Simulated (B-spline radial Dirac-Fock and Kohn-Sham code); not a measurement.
## Core and valence levels of Bk⁸²⁺

System: the Bk⁸²⁺ ion, configuration 1s2 2s2 2p6 3s2 3p3; nuclear rms radius 5.8153 fm (A = 247).

Method: multi-electron Dirac-Fock with separately optimised hole states, Breit and Lamb-shift corrections added in first order. Computed with a radial atomic solver. Correlation and solid-state effects are left out. Energies are counted from the vacuum level. Subshells whose hole state is unreliable or did not converge are left out.

All terms are in eV, carry their sign (relaxation lowers the binding energy) and add up to the binding energy; ⟨r⟩ is the mean radius of the orbital in the initial state.

```
  subshell  −ε (Koopmans)  relaxation    Breit      QED  binding energy  ⟨r⟩ (bohr)
    K (1s)       140596.6      -38.20  -569.01  -310.91        139678.5       0.013
   L1 (2s)        33146.3       -7.16   -71.26   -54.74         33013.1       0.051
L3 (2p3/2)        27229.9       -7.03   -56.83    -8.13         27157.9       0.052
   M1 (3s)        13236.9       -0.77   -17.88   -14.75         13203.5       0.128
 M2,3 (3p)        12031.8       -0.78   -18.83    -2.71         12009.5       0.134
```

For the deepest level, K (1s), the Breit terms make up -0.407 % of the binding energy, QED -0.223 % and orbital relaxation -0.027 %.

Going to the tabulated ground configuration of the next ion removes an electron from M2,3 (3p), computed at 12009.5 eV. NIST lists 11550 ± 170 eV as the ionisation energy of this species (theoretical), -459.48 eV from the computed value. Where a p, d or f shell is open in either ion the computed value averages over both j values and all terms, while the table refers to the lowest levels; that difference holds spin-orbit splitting (largest in heavy or highly charged ions), term energies where several electrons share open shells, and correlation, and it can reach 10 % or more.
